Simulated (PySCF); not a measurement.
C4H12O2Si (SMILES CCCC[SiH](O)O), singlet, geometry from GFN2-xTB, atoms displaced at random by about 0.03 Å a coordinate.

Input for PySCF:
```python
from pyscf import gto, scf, dft

mol = gto.M(
    atom='''
Si    1.63826402    0.22432629    0.15688824
O     2.95945285   -0.75066960    0.04092341
O     1.53093191    1.26256873   -1.07549617
C    -0.02693928   -0.73142221    0.12102001
C    -1.21021528    0.15542275    0.26041088
C    -2.53328256   -0.57265891    0.20846328
C    -3.78991980    0.27674522    0.33169041
H     1.94421289    0.87891697    1.38618917
H     2.98495805   -1.49943011   -0.69105234
H     2.20232248    1.84179883   -1.42752030
H    -0.11948454   -1.34361049   -0.85168081
H     0.01420675   -1.45770699    0.92748019
H    -1.16886904    0.75743110    1.18311500
H    -1.27047535    0.85335307   -0.53571382
H    -2.57461528   -1.09335873   -0.71707945
H    -2.53539270   -1.35401984    1.00354995
H    -3.82134845    0.95621294   -0.44603295
H    -3.73454440    0.84774041    1.28038637
H    -4.70725216   -0.28323652    0.31805012
''',
    basis='sto-3g',
    verbose=4,
)

mf = dft.RKS(mol)
mf.xc = 'pbe'
mf.kernel()
g = mf.nuc_grad_method()
grad = g.kernel()
```

Problem. What number of basis functions does PySCF with PBE/STO-3G, gradient give?

Solution. 51

Problem. Estimate the HOMO-LUMO gap that PBE/STO-3G, gradient returns for this input.

Solution. 8.01 eV

Problem. Predict the Mulliken (on the basis functions themselves) charges in atom order from PBE/STO-3G, gradient.

Solution. Si1 0.84, O2 -0.40, O3 -0.46, C4 -0.30, C5 -0.16, C6 -0.15, C7 -0.26, H8 -0.14, H9 0.15, H10 0.20, H11 0.06, H12 0.07, H13 0.07, H14 0.09, H15 0.08, H16 0.07, H17 0.09, H18 0.08, H19 0.09

Problem. Roughly what does it cost on one core?

Solution. about 16 core-seconds (a rough figure).
